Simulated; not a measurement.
Reactions of `C1[O][GeH2][SiH2]1`.

Computed with an electronic-structure code on PBE0-D4/def2-TZVP structures; ΔE is electronic, products minus reactants. CCSD(T)/CBS adds triple-zeta CCSD(T) − MP2 to the extrapolated MP2 energy (def2 sets, frozen cores). This one scheme is used for every species, atoms too. For atomizations the MP2-based limit and the directly extrapolated one differ by several kJ/mol either way, and by 10 to 25 for some Ge, Se and Sn compounds, so smaller differences from it don't rank the levels. DFT in def2-TZVPP. B3LYP here is the variant with VWN-RPA as its local correlation; programs differ in this. No spin–orbit coupling; open shells (•) take unrestricted orbitals. Spin–orbit coupling would lower the free atoms: a little for C, O, Si; clearly for Ge. Bonds to Ge are less sure, by a few kJ/mol each and by 10 to 20 or more in all where they break to atoms, as the def2 sets lack core-valence functions. Scalar relativity is left out up to krypton. One conformer a species, not always the lowest.

```csv
reaction,B2PLYP (eV),B3LYP-D4 (eV)
`C1[O][GeH2][SiH2]1` → C• + Ge• + 6 H• + O• + Si•,33.12,33.45
`C1[O][GeH2][SiH2]1` → `[OH][GeH]1[CH2][SiH2]1`,-0.09,-0.04
`C1[O][GeH2][SiH2]1` → `[GeH3][SiH]1CO1`,0.06,0.07
`C1[O][GeH2][SiH2]1` → `[CH3][Ge][O][SiH3]`,-2.02,-2.05
`C1[O][GeH2][SiH2]1` → `O[SiH]1[CH2][GeH2]1`,-0.84,-0.79
`C1[O][GeH2][SiH2]1` → `O[CH]1[SiH2][GeH2]1`,1.28,1.26
`C1[O][GeH2][SiH2]1` → `[CH3][GeH]1[O][SiH2]1`,-1.18,-1.11
`C1[O][GeH2][SiH2]1` → `O=[CH][GeH2][SiH3]`,0.32,0.29
`C1[O][GeH2][SiH2]1` → `[SiH3][GeH]1[CH2][O]1`,0.62,0.64
```

Task: Give the CCSD(T)/CBS values in the same order. (Estimate.)

Result: Computed: 33.73, -0.16, 0.08, -1.96, -0.91, 1.21, -1.19, 0.42, 0.61 eV.

Largest T1 diagnostic: 0.015, for `[SiH3][GeH]1[CH2][O]1`.

Wall times of runs on species here (10 atoms): PBE0-D4/def2-TZVPP single point (9 runs), 1.6 to 6.5 s each; PBE0-D4/def2-TZVP vibrational analysis (4 runs), 73 s to 7.9 min each. They ran on 2 to 4 threads of various AMD EPYC, Arm Neoverse and Intel Xeon processors (where recorded). Some hosts were shared with other jobs. The program was a development build.
